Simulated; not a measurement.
The numbers below are computed, except where a source is named.
Species: Fr4+. Configuration: [Xe] 4f14 5d9 6s2 6p3 6d1 (not the ground configuration). Level of theory: scalar-relativistic Kohn-Sham, LDA (Slater exchange, VWN5 correlation), spin-polarised, spherical densities, point nucleus; open shells are filled with parallel spins first (spin-orbit coupling, left out, can overturn this in heavy ions) (a radial shooting solver on a logarithmic mesh with Libxc functionals).

Unscreened Slater integrals over Kohn-Sham orbitals (cm^-1). They are taken over the spin-up orbitals.

\begin{tabular}{lr}
integral & value \\ \hline
F0(6d,6d) & 76698 \\
F2(6d,6d) & 42051 \\
F4(6d,6d) & 28831 \\
F0(6d,6p) & 85708 \\
F2(6d,6p) & 43125 \\
G1(6d,6p) & 46964 \\
G3(6d,6p) & 30149 \\
F0(6d,6s) & 89419 \\
G2(6d,6s) & 24706 \\
F0(6d,5d) & 96166 \\
F2(6d,5d) & 25069 \\
F4(6d,5d) & 11560 \\
G0(6d,5d) & 5161.4 \\
G2(6d,5d) & 6823.7 \\
G4(6d,5d) & 5841.1 \\
F0(6p,6p) & 101480 \\
F2(6p,6p) & 56061 \\
F0(6p,6s) & 109190 \\
G1(6p,6s) & 69681 \\
F0(6p,5d) & 122320 \\
F2(6p,5d) & 42838 \\
G1(6p,5d) & 14073 \\
G3(6p,5d) & 13192 \\
F0(6s,6s) & 120100 \\
F0(6s,5d) & 140400 \\
G2(6s,5d) & 26498 \\
F0(5d,5d) & 194750 \\
F2(5d,5d) & 103290 \\
F4(5d,5d) & 70049 \\
\end{tabular}

Derived for the open shells (J is the average intra-shell exchange parameter used in DFT+U). 5d: Racah B = F2/49 - 5 F4/441 = 1314 cm^-1, C = 35 F4/441 = 5559 cm^-1, C/B = 4.23, F4/F2 = 0.678, J = (F2 + F4)/14 = 12380 cm^-1. 6p: J = F2/5 = 11210 cm^-1. 6d: Racah B = F2/49 - 5 F4/441 = 531.3 cm^-1, C = 35 F4/441 = 2288 cm^-1, C/B = 4.31, F4/F2 = 0.686, J = (F2 + F4)/14 = 5063 cm^-1.

Run time: the run behind this took 0.42 s of wall time on one thread (processor not recorded).
